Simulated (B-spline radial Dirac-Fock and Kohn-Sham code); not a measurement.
# Relativistic shifts of the levels of Cf⁴¹⁺

System: californium as Cf⁴¹⁺ in the configuration [Kr] 4d10 4f11.

Both columns are ΔSCF binding energies of the configuration average from an atomic code on a B-spline grid: non-relativistic Hartree-Fock with a point nucleus, and Dirac-Fock with a finite nucleus and the Coulomb interaction alone, averaged over the two j levels with weights 2j+1.

```
shell  Hartree-Fock (eV)  Dirac-Fock (eV)  shift (eV)  shift (%)
   1s           116742.3         137459.7   +20717.38     +17.75
   2s            21918.4          27732.6    +5814.18     +26.53
   2p            21275.1          23314.2    +2039.09      +9.58
   3s             6796.2           8338.4    +1542.15     +22.69
   3p             6480.2           7093.2     +613.01      +9.46
   3d             5898.6           5896.2       -2.37      -0.04
   4s             2803.5           3274.9     +471.49     +16.82
   4p             2652.2           2845.9     +193.64      +7.30
   4d             2373.4           2387.4      +14.05      +0.59
   4f             1999.5           1971.7      -27.82      -1.39
```

Relativity binds 1s, 2s, 2p, 3s, 3p, 4s, 4p, 4d more strongly, among those listed most of all 2s in relative terms, and 3d, 4f more weakly, because the contracted s and p shells screen the nucleus better.

Values without a named source are computed, but for edge energies of neutral atoms, which are taken from tables.
